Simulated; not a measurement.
Species: Mc. Configuration: [Rn] 5f14 6d10 7s2 7p3 (a chosen configuration; the ground configuration is not known).

Method: Dirac Kohn-Sham, Wu-Cohen GGA, spin-unpolarised, spherical densities, finite nucleus; open shells fill j = l - 1/2 first; Fermi nuclear charge, rms radius 6.1 fm (estimated from 0.836 A^(1/3) + 0.57 fm); computed with a radial shooting solver on a logarithmic mesh with Libxc functionals.

Energy parts (hartree):
| part | energy |
|---|---|
| total | -50976.8840 |
| kinetic | 75147.4028 |
| electron-nucleus | -143368.6618 |
| Hartree | 17984.4479 |
| exchange-correlation | -740.0729 |

Orbitals (lengths in bohr, moments of r in powers of bohr; r(max) is where P^2 peaks):
orbital,occ.,eigenvalue (hartree),r(max),<1/r>,<r>
1s1/2,2,-7565.761,0.004893,199.5,0.009321
2s1/2,2,-1557.931,0.03283,54.05,0.03817
2p1/2,2,-1523.498,0.02088,55.28,0.02928
2p3/2,4,-1058.667,0.03349,29.69,0.04324
3s1/2,2,-420.1314,0.09506,18.75,0.1017
3p1/2,2,-402.1319,0.08598,18.94,0.09357
3p3/2,4,-289.2230,0.1103,12.14,0.1185
3d3/2,4,-259.8988,0.08314,12.04,0.1008
3d5/2,6,-241.3081,0.08898,11.10,0.1074
4s1/2,2,-121.6894,0.2108,7.931,0.2183
4p1/2,2,-112.6093,0.2047,7.899,0.2133
4p3/2,4,-80.15517,0.2489,5.596,0.2584
4d3/2,4,-65.80473,0.2348,5.429,0.2494
4d5/2,6,-60.72770,0.2460,5.090,0.2611
4f5/2,6,-41.93422,0.2002,4.881,0.2401
4f7/2,8,-40.42730,0.2049,4.755,0.2455
5s1/2,2,-32.47576,0.4187,3.666,0.4300
5p1/2,2,-28.31752,0.4210,3.578,0.4352
5p3/2,4,-18.83848,0.5030,2.686,0.5223
5d3/2,4,-12.72442,0.5175,2.487,0.5488
5d5/2,6,-11.40960,0.5400,2.347,0.5740
5f5/2,6,-4.13383,0.5727,1.997,0.6502
5f7/2,8,-3.84208,0.5846,1.945,0.6655
6s1/2,2,-6.33461,0.8204,1.653,0.8650
6p1/2,2,-4.76842,0.8552,1.547,0.9146
6p3/2,4,-2.65600,1.044,1.164,1.137
6d3/2,4,-0.82653,1.218,0.9155,1.426
6d5/2,6,-0.64685,1.290,0.8470,1.532
7s1/2,2,-0.61395,1.827,0.6233,2.089
7p1/2,2,-0.27135,2.110,0.5058,2.552
7p3/2,1,-0.09262,2.944,0.3343,3.790

The highest occupied level is 7p3/2 at -2.520 eV. The density falls to 0.001 e/bohr^3 at r = 4.66 bohr. Summed over all electrons, <r^2> = 91.62 bohr^2, which gives a Langevin (diamagnetic) susceptibility term of -72.6 x 10^-6 cm^3/mol.

Cost: the calculation behind this took 0.34 s of wall time on one thread (processor not recorded).
